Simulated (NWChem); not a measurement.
|  | SMILES | formula | geometry optimised at |
|---|---|---|---|
| A | B(Cl)(C#C)C#C | C4H2BCl | PBE-D3(BJ)/def2-SVP |
| B | [F][Ta]([F])([F])=[NH] | TaNHF3 | PBE-D3(BJ)/def2-SVP |
| C | OB(O)S | BH3SO2 | PBE0/def2-SVP |
| D | C/C(Cl)=C\F | C3H4ClF | PBE0/def2-SVP |

Rank by dipole moment, lowest first, as NWChem gives it at B97-2/def2-SVP; def2 core potentials past Kr. Flexible species stand in one conformer each, which need not be the lowest.

D (0.46 D), B (0.83 D), A (1.72 D), C (3.71 D)
